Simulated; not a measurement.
Initial-state core-level shifts of the californium ion Cf+ when its valence configuration changes from [Rn] 5f10 7s1. Calculated with a radial shooting solver on a logarithmic mesh with Libxc functionals: Dirac Kohn-Sham, PBE, spin-unpolarised, spherical densities, finite nucleus; open shells fill j = l - 1/2 first; Fermi nuclear charge, rms radius 5.84 fm (estimated from 0.836 A^(1/3) + 0.57 fm). Shifts are changes of the shell-averaged eigenvalues in eV (positive: less bound); the change of the density at the nucleus, which sets a Mossbauer isomer shift, is in e/bohr^3, on a base of 1.028e+07.

| valence | 1s | 3p | 4f | 5d | density at nucleus |
|---|---|---|---|---|---|
| 5f10.5 7s0.5 | +2.666 | +2.911 | +2.924 | +2.828 | -208 |
| 5f10 7s0.5 7p0.5 | -0.567 | -0.557 | -0.558 | -0.564 | -122 |
| 5f8 7s1 7p2 | -15.043 | -16.377 | -16.367 | -15.523 | +544 |
| 5f10 7p1 | -1.125 | -1.104 | -1.107 | -1.118 | -248 |
| 5f9 7s1 7p1 | -7.201 | -7.792 | -7.803 | -7.482 | +243 |
| 5f10 6d1 | +1.048 | +1.074 | +1.075 | +1.127 | -275 |
| 5f9.5 6d0.5 7s1 | -2.281 | -2.548 | -2.557 | -2.393 | +83 |
| 5f9 7s2 | -6.109 | -6.711 | -6.720 | -6.396 | +520 |
| 5f7 7s1 7p3 | -24.164 | -26.339 | -26.266 | -24.687 | +860 |

Time and hardware: 10 timed runs behind this took 0.27 to 0.31 s of wall time each (median 0.3 s), on one thread (processor not recorded).
